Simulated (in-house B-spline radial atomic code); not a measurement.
Po⁴⁺. Computed with a B-spline radial atomic code. Model: all-electron spherical atom, spin shells full or empty, radial basis limit, no spin-orbit coupling, Breit or QED, empty-state partial waves extrapolated as (l+1/2)^-4, RPA, G0W0 and static COHSEX of the highest shell as one setting changes (uncorrelated shells keep exact exchange).

Empty levels are discrete states of a finite basis, so the steps are uneven.

Without the two-electron picture change, core correlation of heavy ions comes too large.

Given: element Po; charge 4; filled core Xe; hamiltonian one-electron scalar X2C; mean-field start Hartree-Fock; highest l of empty states 9; nuclear rms radius 5.5628 fm; lowest nl shells left uncorrelated 0; highest mean-field shell 6s; box radius 11.96 bohr.

Shell: 4f 7 7, 5d 5 5, 6s 1 1 (electrons up and down).

| highest empty level kept (hartree) | RPA correlation energy (hartree) | G0W0 level (eV) | G0W0 minus most complete (meV) | COHSEX level (eV) | linearised minus solved G0W0 (meV) |
| --- | --- | --- | --- | --- | --- |
| 8.33 | -0.99228 | -58.725 | 418.2 | -59.958 | 0.4 |
| 16.67 | -1.5173 | -58.894 | 248.6 | -60.307 | 0.5 |
| 29.17 | -2.1551 | -58.989 | 153.5 | -60.494 | 0.5 |
| 50 | -2.7571 | -59.047 | 96.1 | -60.619 | 0.5 |
| 83.33 | -3.4407 | -59.086 | 56.8 | -60.712 | 0.5 |
| 150 | ? | ? | ? | ? | ? |
| 250 | -4.9155 | -59.125 | 17.4 | -60.816 | 0.6 |
| 500 | ? | ? | ? | ? | ? |
| 1000 | -6.0005 | -59.138 | 4.7 | -60.855 | 0.6 |
| 2083.3 | -6.3597 | -59.141 | 2.3 | -60.862 | 0.6 |
| 5000 | -6.6413 | -59.142 | 0.8 | -60.867 | 0.6 |
| 16667 | -6.8105 | -59.143 | 0 | -60.869 | 0.6 |

**Question.** What follows for highest empty level kept = 150?

**Answer.** RPA correlation energy -4.2637 hartree; G0W0 level -59.113 eV; G0W0 minus most complete 29.6 meV; COHSEX level -60.779 eV; linearised minus solved G0W0 0.6 meV.

**Question.** What follows for highest empty level kept = 500?

**Answer.** RPA correlation energy -5.513 hartree; G0W0 level -59.133 eV; G0W0 minus most complete 9.5 meV; COHSEX level -60.84 eV; linearised minus solved G0W0 0.6 meV.

Time and hardware: 12 timed runs behind this took 1.2 to 2.2 s of wall time each (median 1.8 s), on one thread of Arm Neoverse V2. The hosts were shared, so the times are rough.
